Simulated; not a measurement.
Results of a calculation; reference values are marked as such.
Species: Fm3.25+. Configuration: [Rn] 5f9.75 6d1 (fractional occupations, a model configuration).

Code: a radial shooting solver on a logarithmic mesh with Libxc functionals. Model: Dirac Kohn-Sham, PBE, spin-unpolarised, spherical densities, finite nucleus; open shells are shared between the two j in proportion to 2j + 1; Fermi nuclear charge, rms radius 5.89 fm (estimated from 0.836 A^(1/3) + 0.57 fm).

Energy parts (eV):
total: -949095.49
kinetic: 1221504.04
electron-nucleus: -2501324.11
Hartree: 345945.26
exchange-correlation: -15220.68

Orbitals (lengths in bohr, moments of r in powers of bohr):
| orbital | occ. | eigenvalue (eV) | <r^2> | <r^4> |
|---|---|---|---|---|
| 1s1/2 | 2 | -142177.7 | 0.0002052 | 1.242e-07 |
| 2s1/2 | 2 | -27467.02 | 0.002977 | 0.00001609 |
| 2p1/2 | 2 | -26606.94 | 0.002004 | 8.905e-06 |
| 2p3/2 | 4 | -20760.94 | 0.003160 | 0.00001968 |
| 3s1/2 | 2 | -7142.859 | 0.01934 | 0.0005712 |
| 3p1/2 | 2 | -6739.801 | 0.01719 | 0.0004749 |
| 3p3/2 | 4 | -5363.689 | 0.02321 | 0.0008437 |
| 3d3/2 | 4 | -4728.161 | 0.01722 | 0.0005221 |
| 3d5/2 | 6 | -4463.744 | 0.01880 | 0.0006114 |
| 4s1/2 | 2 | -1933.995 | 0.08817 | 0.01112 |
| 4p1/2 | 2 | -1745.644 | 0.08689 | 0.01105 |
| 4p3/2 | 4 | -1372.048 | 0.1125 | 0.01837 |
| 4d3/2 | 4 | -1074.336 | 0.1095 | 0.01836 |
| 4d5/2 | 6 | -1007.999 | 0.1173 | 0.02098 |
| 4f5/2 | 6 | -615.7666 | 0.1061 | 0.01952 |
| 4f7/2 | 8 | -597.3381 | 0.1097 | 0.02079 |
| 5s1/2 | 2 | -475.1401 | 0.3599 | 0.1807 |
| 5p1/2 | 2 | -397.0935 | 0.3828 | 0.2079 |
| 5p3/2 | 4 | -300.1054 | 0.4955 | 0.3488 |
| 5d3/2 | 4 | -185.4945 | 0.5958 | 0.5299 |
| 5d5/2 | 6 | -171.0408 | 0.6411 | 0.6151 |
| 5f5/2 | 4.17857 | -44.6973 | 1.222 | 2.841 |
| 5f7/2 | 5.57143 | -42.4816 | 1.290 | 3.192 |
| 6s1/2 | 2 | -96.6293 | 1.677 | 4.003 |
| 6p1/2 | 2 | -72.4344 | 2.032 | 6.030 |
| 6p3/2 | 4 | -55.7621 | 2.790 | 11.41 |
| 6d3/2 | 0.4 | -28.8347 | 5.151 | 41.50 |
| 6d5/2 | 0.6 | -27.4820 | 5.608 | 48.97 |

The highest occupied level is 6d5/2 at -27.482 eV. The density falls to 0.001 e/bohr^3 at r = 3.52 bohr. Summed over all electrons, <r^2> = 49.82 bohr^2, which gives a Langevin (diamagnetic) susceptibility term of -39.5 x 10^-6 cm^3/mol.

The run behind this took 0.28 s (wall time) on one thread (processor not recorded).
